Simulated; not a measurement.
Correlation energies from several functionals, in hartree. Species: Yb2+ [Xe] 4f14; Hs2+ [Rn] 5f14 6d5 7s1; Pd [Kr] 4d10; Po4+ [Hg]; Au+ [Xe] 4f14 5d10. Method: non-relativistic Kohn-Sham, PBE, spin-polarised, spherical densities, point nucleus; computed with a radial shooting solver on a logarithmic mesh with Libxc functionals. Every spin shell is full or empty, so the densities are truly spherical. Functionals are evaluated on that one density, not self-consistently.

functional     Yb2+     Hs2+       Pd     Po4+      Au+
PW92        -7.0468  -11.560  -4.3417  -8.5828  -8.1735
VWN5        -7.0766  -11.605  -4.3608  -8.6174  -8.2070
PBEsol      -4.5943  -7.7721  -2.7350  -5.6392  -5.3874
PW91        -4.4012  -7.4766  -2.6075  -5.4138  -5.1648
AM05        -6.6221  -10.971  -4.0378  -8.0977  -7.7022
OP (B88)    -3.6192  -5.8077  -2.2471  -4.3593  -4.1844
TPSS        -4.0944  -6.9820  -2.4162  -5.0408  -4.8136
revTPSS     -4.1300  -7.0273  -2.4470  -5.0795  -4.8533
SCAN        -4.1500  -7.0475  -2.4189  -5.0656  -4.8464
Tao-Mo      -3.9984  -6.8685  -2.3294  -4.9347  -4.7083

Timing: 5 timed runs behind this needed 0.19 to 0.32 s of wall time each (median 0.25 s), on one thread (processor not recorded).
